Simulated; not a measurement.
The numbers below are computed, except where a source is named.
La XXII, 36 electrons, occupied as [Ar] 3d10 4s2 4p5 4f1 (not the ground configuration). Code: a radial shooting solver on a logarithmic mesh with Libxc functionals. Model: Dirac Kohn-Sham, B86b exchange with PBE correlation, spin-unpolarised, spherical densities, finite nucleus; open shells fill j = l - 1/2 first; Fermi nuclear charge, rms radius 4.855 fm.

Normalised radial functions P(r) = r R(r) (large component), r in bohr:

r,3d5/2,4d3/2
0.001637,0.0000,0.0000
0.002097,0.0001,0.0001
0.002688,0.0001,0.0001
0.003444,0.0003,0.0003
0.004413,0.0006,0.0005
0.00561,0.0011,0.0009
0.00719,0.0023,0.0017
0.009213,0.0045,0.0032
0.01181,0.0090,0.0061
0.01513,0.0177,0.0116
0.01939,0.0343,0.0218
0.02484,0.0650,0.0403
0.03158,0.1178,0.0714
0.04047,0.2107,0.1253
0.05186,0.3621,0.2110
0.06646,0.5922,0.3374
0.08517,0.9104,0.5039
0.1091,1.2979,0.6879
0.1399,1.6879,0.8308
0.1778,1.9590,0.8396
0.2278,2.0030,0.6129
0.292,1.7418,0.1039
0.3741,1.2444,-0.5865
0.4794,0.6989,-1.1959
0.6144,0.2913,-1.4243
0.7873,0.0830,-1.1657
1.001,0.0155,-0.6700
1.283,0.0015,-0.2461
1.644,0.0001,-0.0527
2.106,0.0000,-0.0057

3d5/2: eigenvalue -1372.7 eV, 0 radial nodes, <r> = 0.257 bohr, 90 % of the charge inside 0.401 bohr. 4d3/2 (empty): eigenvalue -585.38 eV, 1 radial node at r = 0.304 bohr, <r> = 0.641 bohr, 90 % of the charge inside 0.935 bohr.

Cost: the run behind this took 0.11 s (wall time) on one thread (processor not recorded).
